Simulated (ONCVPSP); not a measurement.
PBE ONCV dataset for U (Z = 92), scalar-relativistic all-electron reference.

```json
{"Element": "uranium", "Generator": "ONCVPSP 4.0.1", "Type": "optimised norm-conserving Vanderbilt (ONCV)", "Functional": "PBE", "Relativity": "scalar-relativistic", "Frozen core": "[Xe] 4f14 5d10", "Valence charge": "14", "Reference configuration": "5f3 6s2 6p6 6d1 7s1.75 7p0.25", "Partial waves": "6s+7s: rc 2.50 bohr, ncon 4, nbas 8, qcut 5.6 1/bohr, 2 projectors; 6p+7p: rc 3.50 bohr, ncon 4, nbas 8, qcut 4.8 1/bohr, 2 projectors; 6d: rc 3.45 bohr, ncon 4, nbas 9, qcut 3.9 1/bohr, 2 projectors, debl 0.5 Ha; 5f: rc 1.30 bohr, ncon 3, nbas 8, qcut 9.8 1/bohr, 3 projectors, debl 1.9 Ha", "Local potential": "polynomial inside 1.05 bohr (lpopt 4, dvloc0 0 Ha)", "Core correction": "Teter function, fcfact 3, rcfact 1.5"}
```

All-electron outer shells of the reference configuration (PBE, scalar-relativistic, ld1.x):

```
shell  level (eV)  outermost node (bohr)  outermost maximum (bohr)
   5p     -207.58                   0.41                      0.71
   5d      -99.34                   0.43                      0.80
   6s      -48.23                   0.78                      1.35
   6p      -23.60                   0.89                      1.61
   7s       -4.46                   1.75                      3.46
   5f       -3.70                   0.44                      1.05
   6d       -2.61                   1.07                      2.41
   7p       -1.33                   2.21                      4.97
```

Task: Estimate the cutoffs (Ha) at which the residual kinetic energy of the hardest occupied pseudo-wave falls to 1 and 0.1 mHa per electron.

Result: 44 Ha and 86 Ha.

Task: Does the potential have ghost states?

Result: Ghosts flagged at negative energy: s at -152.2 eV, p at -31.3 eV; GHOST(+) flagged for d at 44.4 eV. A true bound ghost makes a file unfit for plane-wave use.

Task: Which valence shell sets the plane-wave cutoff?

Result: 5f: 44 Ha for 1 mHa per electron, against 10 Ha for 6s.

Task: Tests: 5f3 6s2 6p6 6d1 7s2 7p0; 5f3 6s2 6p6 6d1 7s1 7p0; 5f3 6s2 6p6 6d1 7s0 7p0; 5f3 6s1 6p6 6d1 7s2 7p0. Which has the largest error in its energy relative to the reference configuration, and how large is it?

Result: 5f3 6s1 6p6 6d1 7s2 7p0, with -184 meV (all-electron minus pseudo) on +52.04 eV.

Timing: the ONCVPSP run behind this needed 10 s of wall time on one thread (processor not recorded).
